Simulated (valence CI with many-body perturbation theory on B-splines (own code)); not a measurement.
## E1 line list for Cf LXV

Method: relativistic CI+MBPT: six valence electrons over a frozen Dirac-Fock core [Ar] 3d10, radial functions for each j: 9 s, 9 p, 8 d, 6 f, 3 g, 1 h, with the one-electron correlation potential Σ1, the two-electron term Σ2, the three-electron term Σ3, Breit, model QED; selected CI, second order for the rest, scaled by the run's own slope (own B-spline code, finite nucleus).

No measured spectrum was set against this ion. As an estimate, large intervals hold to a few tenths of a per cent, small ones and those within an open d or f shell to about a per cent. Among the levels kept, up to 680 cm⁻¹ of a level comes from second order outside the variational space, and about a tenth of that is noise between levels of different J, which matters for small intervals.

Lines 51 to 100 of 185 in falling wavelength, among levels below 720.19 eV, chosen from the strongest by gf and those to the six lowest levels. Wavelengths and rates use the calculated energies. Electric multipoles are in the length gauge with retardation, E1 and E2 with the static RPA response of the core. Weak lines are less certain than strong ones. Lines between different terms over intervals too small for the method are left out, as are lines whose strength nearly cancels. The highest levels of a list are the least certain.

Levels are named by their leading jj configuration (3d3/2^4 stands for four electrons in 3d with j = 3/2), which in mixed levels can hold well under half, so a name can repeat and another be missing. Letters in brackets count levels of one name in rising energy.

| λ vac (Å) | Upper | Lower | A (s⁻¹) | log gf | Branch % |
| --- | --- | --- | --- | --- | --- |
| 114.2 | (4s^2 4p1/2 4p3/2^2 4d3/2) J=2 [c] | (4s^2 4p1/2^2 4d3/2 4d5/2) J=1 | 8.18e+05 | -5.10 | 0.0 |
| 111.5 | (4s^2 4p1/2 4p3/2^2 4d3/2) J=1 [b] | (4s^2 4p1/2^2 4d3/2 4d5/2) J=1 | 4.40e+06 | -4.61 | 0.0 |
| 110.0 | (4s^2 4p1/2 4p3/2^2 4d3/2) J=2 [c] | (4s^2 4p1/2^2 4d3/2 4d5/2) J=2 | 4.86e+06 | -4.36 | 0.0 |
| 109.9 | (4s^2 4p1/2 4p3/2^2 4d3/2) J=3 [b] | (4s^2 4p1/2^2 4d3/2 4d5/2) J=4 | 5.17e+05 | -5.18 | 0.0 |
| 107.5 | (4s^2 4p1/2 4p3/2^2 4d3/2) J=1 [b] | (4s^2 4p1/2^2 4d3/2 4d5/2) J=2 | 5.68e+06 | -4.53 | 0.0 |
| 106.6 | (4s^2 4p1/2 4p3/2^2 4d3/2) J=3 [b] | (4s^2 4p1/2^2 4d3/2 4d5/2) J=3 | 3.88e+06 | -4.33 | 0.0 |
| 104.3 | (4s^2 4p1/2 4p3/2^2 4d3/2) J=2 [c] | (4s^2 4p1/2^2 4d3/2 4d5/2) J=3 | 3.95e+06 | -4.49 | 0.0 |
| 103.2 | (4s 4p1/2^2 4p3/2^3) J=1 | (4s^2 4p1/2^2 4d3/2^2) J=0 | 7.00e+05 | -5.47 | 0.0 |
| 98.91 | (4s^2 4p1/2 4p3/2^2 4d3/2) J=1 [c] | (4s^2 4p1/2^2 4d3/2 4d5/2) J=2 | 9.17e+05 | -5.39 | 0.0 |
| 94.55 | (4s^2 4p1/2^2 4d3/2^2) J=2 | (4s^2 4p1/2^2 4p3/2 4d5/2) J=1 | 4.13e+07 | -3.56 | 0.0 |
| 90.36 | (4s^2 4p1/2^2 4d3/2^2) J=2 | (4s^2 4p1/2^2 4p3/2 4d5/2) J=3 | 6.92e+07 | -3.37 | 0.1 |
| 85.36 | (4s^2 4p1/2^2 4d3/2^2) J=0 | (4s^2 4p1/2^2 4p3/2 4d5/2) J=1 | 1.27e+07 | -4.86 | 0.0 |
| 81.56 | (4s^2 4p1/2^2 4d3/2^2) J=2 | (4s^2 4p1/2^2 4p3/2 4d5/2) J=2 | 1.48e+07 | -4.13 | 0.0 |
| 75.79 | (4s^2 4p1/2 4p3/2^2 4d3/2) J=1 [a] | (4s^2 4p1/2^2 4d3/2^2) J=0 | 2.97e+06 | -5.11 | 0.0 |
| 73.88 | (4s 4p1/2^2 4p3/2^3) J=2 | (4s^2 4p1/2 4p3/2^3) J=2 | 2.65e+10 | -0.96 | 0.8 |
| 71.27 | (4s 4p1/2^2 4p3/2^3) J=2 | (4s^2 4p1/2 4p3/2^3) J=1 | 3.42e+10 | -0.89 | 1.0 |
| 69.88 | (4s^2 4p1/2 4p3/2^2 4d3/2) J=2 [a] | (4s^2 4p1/2^2 4d3/2^2) J=2 | 6.46e+06 | -4.63 | 0.0 |
| 67.65 | (4s^2 4p1/2 4p3/2^2 4d3/2) J=3 [a] | (4s^2 4p1/2^2 4d3/2^2) J=2 | 3.08e+07 | -3.83 | 0.0 |
| 67.62 | (4s^2 4p1/2 4p3/2^3) J=1 | (4s^2 4p1/2^2 4p3/2 4d3/2) J=1 | 8.82e+06 | -4.74 | 1.0 |
| 67.14 | (4s^2 4p1/2 4p3/2^3) J=1 | (4s^2 4p1/2^2 4p3/2 4d3/2) J=0 | 8.68e+06 | -4.75 | 1.0 |
| 66.49 | (4s 4p1/2^2 4p3/2^3) J=1 | (4s^2 4p1/2 4p3/2^3) J=2 | 8.48e+10 | -0.77 | 1.3 |
| 65.56 | (4s^2 4p1/2 4p3/2^3) J=2 | (4s^2 4p1/2^2 4p3/2 4d3/2) J=3 | 3.48e+06 | -4.95 | 0.6 |
| 65.53 | (4s^2 4p1/2 4p3/2^3) J=1 | (4s^2 4p1/2^2 4p3/2 4d3/2) J=2 | 1.46e+06 | -5.55 | 0.2 |
| 65.42 | (4s^2 4p1/2 4p3/2^3) J=2 | (4s^2 4p1/2^2 4p3/2 4d3/2) J=1 | 4.15e+07 | -3.88 | 7.4 |
| 64.36 | (4s 4p1/2^2 4p3/2^3) J=1 | (4s^2 4p1/2 4p3/2^3) J=1 | 1.75e+10 | -1.49 | 0.3 |
| 63.46 | (4s^2 4p1/2 4p3/2^3) J=2 | (4s^2 4p1/2^2 4p3/2 4d3/2) J=2 | 1.74e+07 | -4.28 | 3.1 |
| 61.78 | (4s^2 4p1/2 4p3/2^2 4d3/2) J=1 [b] | (4s^2 4p1/2^2 4d3/2^2) J=0 | 3.85e+07 | -4.18 | 0.0 |
| 59.17 | (4s^2 4p1/2 4p3/2^2 4d3/2) J=3 [b] | (4s^2 4p1/2^2 4d3/2^2) J=2 | 2.88e+07 | -3.98 | 0.0 |
| 58.44 | (4s^2 4p1/2 4p3/2^2 4d3/2) J=2 [c] | (4s^2 4p1/2^2 4d3/2^2) J=2 | 2.50e+07 | -4.19 | 0.0 |
| 57.72 | (4s^2 4p1/2 4p3/2^2 4d3/2) J=1 [b] | (4s^2 4p1/2^2 4d3/2^2) J=2 | 2.37e+06 | -5.45 | 0.0 |
| 54.00 | (4s^2 4p1/2 4p3/2^2 4d3/2) J=2 [a] | (4s^2 4p1/2 4p3/2^3) J=2 | 1.01e+10 | -1.66 | 44.5 |
| 53.94 | (4s^2 4p1/2 4p3/2^2 4d3/2) J=1 [a] | (4s^2 4p1/2 4p3/2^3) J=2 | 3.41e+10 | -1.35 | 5.7 |
| 53.79 | (4s^2 4p1/2^2 4d3/2 4d5/2) J=3 | (4s^2 4p1/2^2 4p3/2 4d5/2) J=3 | 8.73e+09 | -1.58 | 1.3 |
| 53.76 | (4s^2 4p1/2^2 4d3/2 4d5/2) J=2 | (4s^2 4p1/2^2 4p3/2 4d5/2) J=1 | 1.27e+10 | -1.56 | 1.4 |
| 53.00 | (4s^2 4p1/2^2 4d3/2 4d5/2) J=4 | (4s^2 4p1/2^2 4p3/2 4d5/2) J=3 | 5.18e+09 | -1.71 | 1.5 |
| 52.82 | (4s^2 4p1/2^2 4d3/2 4d5/2) J=1 | (4s^2 4p1/2^2 4p3/2 4d5/2) J=1 | 1.07e+10 | -1.87 | 1.0 |
| 52.71 | (4s^2 4p1/2^2 4p3/2 4d3/2) J=1 | (4s^2 4p1/2^2 4p3/2^2) J=0 | 2.33e+10 | -1.54 | 28.0 |
| 52.66 | (4s^2 4p1/2 4p3/2^2 4d3/2) J=3 [a] | (4s^2 4p1/2 4p3/2^3) J=2 | 1.34e+10 | -1.41 | 8.3 |
| 52.59 | (4s^2 4p1/2 4p3/2^2 4d3/2) J=2 [a] | (4s^2 4p1/2 4p3/2^3) J=1 | 3.54e+09 | -2.13 | 15.6 |
| 52.53 | (4s^2 4p1/2 4p3/2^2 4d3/2) J=1 [a] | (4s^2 4p1/2 4p3/2^3) J=1 | 9.15e+09 | -1.94 | 1.5 |
| 52.38 | (4s^2 4p1/2^2 4d3/2 4d5/2) J=2 | (4s^2 4p1/2^2 4p3/2 4d5/2) J=3 | 1.98e+10 | -1.39 | 2.2 |
| 52.29 | (4s^2 4p1/2 4p3/2^2 4d3/2) J=0 | (4s^2 4p1/2 4p3/2^3) J=1 | 6.98e+10 | -1.54 | 99.0 |
| 51.38 | (4s^2 4p1/2^2 4d3/2^2) J=2 | (4s^2 4p1/2^2 4p3/2 4d3/2) J=3 | 2.87e+10 | -1.25 | 28.4 |
| 51.30 | (4s^2 4p1/2^2 4d3/2^2) J=2 | (4s^2 4p1/2^2 4p3/2 4d3/2) J=1 | 3.42e+10 | -1.17 | 33.9 |
| 51.09 | (4s^2 4p1/2^2 4p3/2 4d3/2) J=2 | (4s^2 4p1/2^2 4p3/2^2) J=2 | 3.53e+10 | -1.16 | 100.0 |
| 50.55 | (4s^2 4p1/2^2 4d3/2 4d5/2) J=3 | (4s^2 4p1/2^2 4p3/2 4d5/2) J=2 | 2.43e+10 | -1.19 | 3.5 |
| 50.08 | (4s^2 4p1/2^2 4d3/2^2) J=2 | (4s^2 4p1/2^2 4p3/2 4d3/2) J=2 | 3.79e+10 | -1.15 | 37.5 |
| 49.88 | (4s^2 4p1/2^2 4p3/2 4d3/2) J=1 | (4s^2 4p1/2^2 4p3/2^2) J=2 | 5.98e+10 | -1.17 | 72.0 |
| 49.80 | (4s^2 4p1/2^2 4p3/2 4d3/2) J=3 | (4s^2 4p1/2^2 4p3/2^2) J=2 | 9.25e+09 | -1.62 | 100.0 |
| 49.69 | (4s^2 4p1/2 4p3/2^2 4d3/2) J=2 [b] | (4s^2 4p1/2 4p3/2^3) J=2 | 1.18e+10 | -1.66 | 2.0 |

The run behind this needed 12 min (wall time) on one thread of Intel Xeon at 2.3 GHz. The host was shared, so the time is rough.
